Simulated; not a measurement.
Coupled-cluster diagnostics for TaCl2Me3 (C₃H₉Cl₂Ta).

Geometry of the singlet (PBE0-D4/def2-SVP):

Cartesian coordinates in Å:
```
Ta 0.001 0.005 0.010
Cl 0.127 0.921 2.157
Cl -0.128 -0.912 -2.137
C 2.138 0.084 -0.163
H 2.513 -0.904 0.168
H 2.585 0.855 0.483
H 2.466 0.242 -1.202
C -1.192 1.663 -0.645
H -1.930 1.367 -1.406
H -0.493 2.385 -1.110
H -1.706 2.168 0.187
C -0.945 -1.746 0.811
H -2.033 -1.542 0.803
H -0.642 -1.947 1.850
H -0.760 -2.640 0.196
```

In the def2 sets Ta takes a core potential; there is no spin–orbit coupling. Correlated methods freeze 13 core orbitals; core or outer-core shells of Ta are correlated, in sets that lack core-valence functions. In CCSD on the charge 1 doublet the largest single amplitude is 0.30, so its Hartree–Fock determinant may place the open shell otherwise than the density functionals do.

**Question.** Estimate the CCSD(T) correlation energy, the shares of MP2 and (T), T1 and the reference's ⟨S²⟩ for: charge 0, singlet, own geometry in def2-SVP; charge 1, doublet, vertical in def2-SVP; and the rough time on 4 threads of Arm Neoverse V1 on a shared host.

**Answer.** 
```
                          state     basis  correlation (eV)  MP2 share (%)  (T) share (%)     T1  ⟨S²⟩ (pure)  wall time
charge 0, singlet, own geometry  def2-SVP           -29.997           91.4            3.4  0.017  0.00 (0.00)       58 s
    charge 1, doublet, vertical  def2-SVP           -29.689           90.4            3.8  0.039  0.76 (0.75)    5.4 min
```
Customary marks for T1 are 0.02 (closed shells), 0.045 (open shells) and about 0.05 (3d metals). T1 exceeds 0.02 in 1 of 2 rows and 0.045 in 0; the higher it lies, the less the single-reference result can be trusted.
